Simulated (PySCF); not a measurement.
A survey of 29Si NMR shifts

- geometry: GFN2-xTB
- shielding tensors at PBE0/pcSseg-1 (GIAO)
- code: PySCF 2.14
- equivalent nuclei averaged, one conformer, no solvent, non-relativistic

Shieldings were converted by a linear fit to measured shifts: 29Si: δ = 279.94 − 0.822σ (rms 8.9 ppm, 72 shifts, 25.8 ppm with the 6 outliers that the fit left out vs TMS, solution or neat liquid). A few per cent of atoms miss by over 2 rms, more outside the fitted compound classes.

(1) Give the 29Si shifts of `O=C[SiH2]C[C@@H]([SiH3])C[SiH3]`, `[SiH3]N([SiH3])P1CCCC1`, `[SiH3][Si@H](P)C1CCCC1`, `COC[SiH2]S[SiH3]`, `C[Si@](O)(S)C[SiH3]`, `CC(C)([SiH3])C(=O)[SiH2][SiH3]`.

(2) Match the shifts -45.9, -74.2, -95.1 ppm to `CO[SiH](OC)c1ccco1`, `COC[C@@H]1CC(=O)[SiH2]C1=O`, `O=C([SiH3])C(F)(F)F`.

Results:

(1) 
```json
{"compound": "[O:1]=[CH:2][SiH2:3][CH2:4][C@@H:5]([SiH3:6])[CH2:7][SiH3:8]", "environment": "Si3: silicon bonded to 2 C, 2 H", "δ (ppm)": "-52.9"}
{"compound": "[O:1]=[CH:2][SiH2:3][CH2:4][C@@H:5]([SiH3:6])[CH2:7][SiH3:8]", "environment": "Si6: silicon bonded to C, 3 H", "δ (ppm)": "-57.1"}
{"compound": "[O:1]=[CH:2][SiH2:3][CH2:4][C@@H:5]([SiH3:6])[CH2:7][SiH3:8]", "environment": "Si8: silicon bonded to C, 3 H", "δ (ppm)": "-66.6"}
{"compound": "[SiH3]N([SiH3])P1CCCC1", "environment": "silicon bonded to N, 3 H (×2)", "δ (ppm)": "-48.1"}
{"compound": "[SiH3:1][Si@H:2]([PH2:3])[CH:4]1[CH2:5][CH2:6][CH2:7][CH2:8]1", "environment": "Si2: silicon bonded to C, P, Si, H", "δ (ppm)": "-44.4"}
{"compound": "[SiH3:1][Si@H:2]([PH2:3])[CH:4]1[CH2:5][CH2:6][CH2:7][CH2:8]1", "environment": "Si1: silicon bonded to Si, 3 H", "δ (ppm)": "-106.6"}
{"compound": "[CH3:1][O:2][CH2:3][SiH2:4][S:5][SiH3:6]", "environment": "Si4: silicon bonded to C, S, 2 H", "δ (ppm)": "-34.7"}
{"compound": "[CH3:1][O:2][CH2:3][SiH2:4][S:5][SiH3:6]", "environment": "Si6: silicon bonded to S, 3 H", "δ (ppm)": "-53.8"}
{"compound": "[CH3:1][Si@:2]([OH:3])([SH:4])[CH2:5][SiH3:6]", "environment": "Si2: silicon bonded to 2 C, O, S", "δ (ppm)": "9.7"}
{"compound": "[CH3:1][Si@:2]([OH:3])([SH:4])[CH2:5][SiH3:6]", "environment": "Si6: silicon bonded to C, 3 H", "δ (ppm)": "-70.2"}
{"compound": "[CH3:1][C:2]([CH3:3])([SiH3:4])[C:5](=[O:6])[SiH2:7][SiH3:8]", "environment": "Si4: silicon bonded to C, 3 H", "δ (ppm)": "-47.9"}
{"compound": "[CH3:1][C:2]([CH3:3])([SiH3:4])[C:5](=[O:6])[SiH2:7][SiH3:8]", "environment": "Si7: silicon bonded to C, Si, 2 H", "δ (ppm)": "-87.2"}
{"compound": "[CH3:1][C:2]([CH3:3])([SiH3:4])[C:5](=[O:6])[SiH2:7][SiH3:8]", "environment": "Si8: silicon bonded to Si, 3 H", "δ (ppm)": "-102.2"}
```

(2) -45.9: CO[SiH](OC)c1ccco1 (silicon bonded to C, 2 O, H); -74.2: O=C([SiH3])C(F)(F)F (silicon bonded to C, 3 H); -95.1: COC[C@@H]1CC(=O)[SiH2]C1=O (silicon bonded to 2 C, 2 H, in a 5-membered ring).

Run times: 9 timed runs behind this (PBE0/pcSseg-1 NMR shielding; inputs of 10 to 23 atoms) took 14 s to 2.7 min of wall time each (median 93 s), on one thread of various Arm Neoverse and Intel Xeon processors (where recorded). Some hosts were shared with other jobs, which can slow a run.
